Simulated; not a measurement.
The numbers below are computed, except where a source is named.
All-electron atom: neutral astatine in [Hg] 6p5. Level of theory: Dirac Kohn-Sham, PBE, spin-unpolarised, spherical densities, finite nucleus; open shells fill j = l - 1/2 first; Fermi nuclear charge, rms radius 5.5391 fm (a radial shooting solver on a logarithmic mesh with Libxc functionals).

Radial electron density D(r) = 4 pi r^2 rho(r):

r (bohr)   D(r) (e/bohr)
0.000689           8.895
0.0008021          11.10
0.0009338          13.80
0.001096           17.28
0.001276           21.29
0.001485           26.10
0.001729           31.80
0.002013           38.47
0.002343           46.17
0.00275            55.39
0.003201           65.12
0.003727           75.60
0.004339           86.51
0.005051           97.36
0.00588            107.5
0.0069             116.6
0.008033           123.0
0.009352           126.4
0.01089            126.5
0.01267            123.7
0.01475            119.0
0.01718            114.2
0.02016            111.8
0.02347            114.4
0.02732            122.8
0.0318             135.8
0.03702            149.8
0.0431             159.5
0.05058            160.1
0.05888            151.0
0.06855            137.6
0.0798             128.9
0.0929             131.3
0.1082             143.1
0.1269             153.1
0.1478             147.4
0.172              125.5
0.2002             100.5
0.2331             89.21
0.2714             95.05
0.3185             104.9
0.3708             100.8
0.4316             81.04
0.5025             56.85
0.585              39.83
0.681              32.29
0.7928             29.03
0.9303             24.68
1.083              18.81
1.261              13.10
1.468              8.982
1.709              6.489
1.989              4.925
2.334              3.635
2.718              2.531
3.164              1.585
3.683             0.8772
4.288             0.4255
4.992             0.1794
5.858            0.06080
6.819            0.01786
7.939           0.004174
9.242          0.0007520

D(r) has 4 maxima, at r = 0.0101, 0.0471, 0.131, 0.331 bohr, and minima at 0.0202, 0.0837, 0.237 bohr, inside which lie 2.04, 11.02, 30.14 electrons.

The run behind this took 5.2 s of wall time on one thread (processor not recorded).
